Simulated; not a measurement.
Reactions of BrClF2Si, SMILES `F[Si](F)(Cl)Br`.

Isolated molecules relaxed with PBE0-D4/def2-TZVP; ΔE leaves out vibrations. CBS: MP2 limit from def2 TZ/QZ plus the TZ coupled-cluster correction, frozen cores. This one scheme is used for every species. Functionals use def2-TZVPP. For Br, Ge outer-core shells are correlated without core-valence functions, which leaves a few kJ/mol of doubt a bond. Scalar relativity is left out up to krypton. Each species was taken in one conformer, which may not be the lowest.

```tsv
reaction	ωB97X-V (kcal/mol)
`F[Si](F)(Cl)Br` + HBr → `F[Si](Cl)(Br)Br` + H–F	14.4
`F[Si](F)(Cl)Br` + `Cl[SiH2][NH][GeH3]` → `F[Si](F)(Cl)N[SiH2]Cl` + `[GeH3][Br]`	-15.0
`F[Si](F)(Cl)Br` + HBr → `F[Si](F)(Br)Br` + HCl	2.1
`F[Si](F)(Cl)Br` + `C[SiH](N)Br` → `F[Si](F)(Br)Br` + `C[SiH](N)Cl`	1.0
`F[Si](F)(Cl)Br` + H₂ → `F[SiH](F)Br` + HCl	17.0
`F[Si](F)(Cl)Br` + `O[SiH](O)O[SiH](O)Cl` → `O[SiH](Cl)O[Si](F)(F)Cl` + `O[SiH](O)Br`	-1.6
`F[Si](F)(Cl)Br` + `C[SiH](C)S[SiH2]Cl` → `F[Si](F)(Cl)S[SiH2]Cl` + `C[SiH](C)Br`	-1.7
`F[Si](F)(Cl)Br` + CH₄ → `C[Si](F)(Cl)Br` + H–F	31.3
`F[Si](F)(Cl)Br` + `BO` → `BO[Si](F)(F)Br` + HCl	-1.5
`F[Si](F)(Cl)Br` + HCl → `F[Si](F)(Cl)Cl` + HBr	-2.2
```

Question: Give the CCSD(T)/CBS values in the same order. (Estimate.)

Answer: the program gave: 12.8, -13.9, 1.4, 1.0, 17.3, -1.7, -1.2, 30.5, -2.5, -1.5 kcal/mol.

Largest T1 diagnostic: 0.014, for `BO`.

Wall-clock times of runs on species here: PBE0-D4/def2-TZVP vibrational analysis (20 runs), 0.15 s to 3.3 min each. They ran on 2 to 4 threads of various AMD EPYC, Arm Neoverse and Intel Xeon processors (where recorded), plus one NVIDIA H100 GPU for 3 of the runs. Some shared hosts and GPUs; development build.
